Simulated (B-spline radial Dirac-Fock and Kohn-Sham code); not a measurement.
Energy-loss ionisation edge O2 of Lr

System: atomic lawrencium in the configuration [Rn] 5f14 7s2 7p1. Calculated with a radial B-spline solver, using the first Born approximation with generalised oscillator strengths from a Dirac-Hartree-Slater potential (longitudinal and transverse terms; continuum final states only, so no white lines or fine structure). The edge is taken at 426.6 eV (orbital energy of the model).

Generalised oscillator strength df/dE of the whole subshell in 10⁻³ per eV, against momentum transfer:

| q (1/a₀) | 10 eV above | 15 eV above | 40 eV above | 80 eV above |
| --- | --- | --- | --- | --- |
| 0.0400 | 0.887 | 0.857 | 0.684 | 0.518 |
| 0.0527 | 0.888 | 0.857 | 0.684 | 0.518 |
| 0.0695 | 0.889 | 0.858 | 0.685 | 0.519 |
| 0.0916 | 0.890 | 0.860 | 0.687 | 0.520 |
| 0.121 | 0.892 | 0.862 | 0.689 | 0.521 |
| 0.159 | 0.897 | 0.867 | 0.693 | 0.524 |
| 0.210 | 0.904 | 0.875 | 0.700 | 0.529 |
| 0.277 | 0.917 | 0.889 | 0.713 | 0.537 |
| 0.365 | 0.939 | 0.913 | 0.735 | 0.551 |
| 0.481 | 0.977 | 0.954 | 0.772 | 0.577 |
| 0.634 | 1.04 | 1.02 | 0.837 | 0.622 |
| 0.836 | 1.15 | 1.14 | 0.948 | 0.701 |
| 1.10 | 1.33 | 1.34 | 1.13 | 0.844 |
| 1.45 | 1.61 | 1.65 | 1.44 | 1.10 |
| 1.91 | 2.00 | 2.08 | 1.90 | 1.53 |
| 2.52 | 2.41 | 2.56 | 2.48 | 2.20 |
| 3.33 | 2.56 | 2.79 | 2.90 | 2.90 |
| 4.39 | 2.09 | 2.33 | 2.64 | 3.01 |
| 5.78 | 1.17 | 1.33 | 1.60 | 2.07 |
| 7.62 | 0.427 | 0.488 | 0.612 | 0.865 |
| 10.0 | 0.0707 | 0.0842 | 0.116 | 0.187 |
| 13.2 | 0.00245 | 0.00302 | 0.00477 | 0.0122 |
| 17.5 | 0.00210 | 0.00227 | 0.00260 | 0.00306 |
| 23.0 | 0.000675 | 0.000751 | 0.000898 | 0.00103 |
| 30.3 | 9.23e-05 | 0.000121 | 0.000175 | 0.000203 |
| 40.0 | 2.54e-05 | 2.83e-05 | 3.43e-05 | 3.83e-05 |

As q goes to zero the values tend to the optical oscillator strength. At 80 eV above the edge the largest value on this grid is at q = 4.39 per a₀; a free electron at rest would take up the loss of 507 eV at q = 6.10 per a₀, where the Bethe ridge forms once the loss is well above the edge energy.
